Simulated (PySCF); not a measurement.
## Computed structure and properties of ThO(NH)

System: ThO(NH) (singlet); start: displaced along the imaginary mode (Cs). Method: PySCF 2.14.0, RKS r2SCAN, Th Stuttgart RSC 1997 with ECP60, O def2-SVP, N def2-SVP, H def2-SVP; non-relativistic Hamiltonian with scalar-relativistic core potentials where named; density fitting; no spin-orbit coupling.

Input of the relaxation:

```python
mol = gto.M(atom='''
Th    -0.01931    -0.00003     0.00413
O      0.14874     0.00023     1.90048
N      0.13206     0.00021    -2.02004
H      0.25000     0.00039    -3.04575''',
    basis={'Th': 'Stuttgart RSC 1997', 'O': 'def2-SVP', 'N': 'def2-SVP', 'H': 'def2-SVP'},
    ecp={'Th': 'Stuttgart RSC 1997'},
    charge=0, spin=0)
mf = dft.RKS(mol, xc='R2SCAN')
mf.grids.atom_grid = (50, 194)  # f atoms: unpruned, at least (60, 302)
mf = mf.density_fit()  # fitting sets: Th AutoAux, O def2-universal-JKFIT, N def2-universal-JKFIT, H def2-universal-JKFIT
mf.conv_tol = 1e-08; mf.max_cycle = 55
mf.kernel(dm0)  # dm0: converged density of the start geometry
# quasi-Newton relaxation in Cartesian coordinates to a largest gradient under 0.00045 Eh/bohr, steps kept in the point group
```

Run from Python with OMP_NUM_THREADS=2; the lines above give its settings. Where DIIS fails, smearing, a level shift and second-order steps follow.
It took 2.3 min on 2 threads of Intel(R) Xeon(R) Platinum 8375C CPU @ 2.90GHz (Ice Lake), on a shared host, from the converged density of the start.

Course of the relaxation:

| step | energy above end (eV) | largest force component within the symmetry (eV/Å) |
| --- | --- | --- |
| 0 | 0.5438 | 0.287 |
| 1 | 0.5317 | 0.323 |
| 2 | 0.3818 | 1.226 |
| 3 | 0.2645 | 2.434 |
| 4 | 0.1715 | 1.106 |
| 5 | 0.1213 | 1.088 |
| 6 | 0.0655 | 0.757 |
| 7 | 0.0451 | 0.686 |
| 8 | 0.0252 | 0.824 |
| 9 | 0.0179 | 0.477 |
| 10 | 0.0058 | 0.170 |
| 11 | 0.0005 | 0.098 |
| 12 | 0.0001 | 0.043 |
| 13 | 0.0000 | 0.020 |

Relaxed geometry (Cs):

```xyz
4

Th   -0.7210   -0.0011    0.0028
O     0.6012    0.0009    1.3633
N     0.0169    0.0000   -1.8490
H     0.6143    0.0010   -2.6784
```

| contact | Å |
| --- | --- |
| Th1–O2 (O) | 1.897 |
| Th1–N3 (NH) | 1.993 |

On the finer grid (75, 302):

| Property | Result |
| --- | --- |
| HOMO | -4.81 eV |
| LUMO | -2.27 eV |
| Dipole about the centre of mass | 5.95 D |
| Set of Mulliken populations of Th1 outside the core potential | s 4.11, p 12.02, d 12.02, f 0.97 |
| D3(BJ) dispersion energy (not in the energies) | -0.020 eV |

| atom | Mulliken (e) | Löwdin (e) | spin (e) |
| --- | --- | --- | --- |
| Th1 | 0.89 | -0.10 | 0.00 |
| O2 | -0.49 | 0.01 | 0.00 |
| N3 | -0.51 | 0.01 | 0.00 |
| H4 | 0.11 | 0.09 | 0.00 |

No frequency check is given for this geometry.

Rigid scan of O along the line from its metal:

```tsv
distance to O2 (Å)	energy (eV)
1.60	2.521
1.70	0.955
1.80	0.205
1.90	0.000
2.00	0.157
2.10	0.548
2.20	1.082
2.35	2.016
```

Rigid scan of NH along the line from its metal:

| distance to N3 (Å) | energy (eV) |
| --- | --- |
| 1.69 | 2.129 |
| 1.79 | 0.823 |
| 1.89 | 0.180 |
| 1.99 | 0.000 |
| 2.09 | 0.138 |
| 2.19 | 0.489 |
| 2.29 | 0.975 |
| 2.44 | 1.833 |

One start shape was tried, so this needn't be the lowest isomer.
